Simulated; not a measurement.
The gradient vanishes at this geometry of TiCl2(OH) (point group C2v).

```xyz
5

Ti    -0.0809     0.0325    -0.0469
Cl    -2.3775    -0.4040    -0.7022
Cl    -1.0788     1.8253    -1.3445
O      1.3801    -0.5674     0.8175
H      2.1570    -0.8863     1.2761
```
Charge 0, spin multiplicity 4.

Question: A frequency calculation with r2SCAN/def2-TZVP, unrestricted as run follows. What does it show?

Answer: Minimum. Harmonic wavenumbers (cm⁻¹): 60, 84, 195, 262, 317, 380, 394, 738, 3907. At this level the state lies 83.0 kcal/mol above the end found at multiplicity 2. At this point <S²> = 3.76.
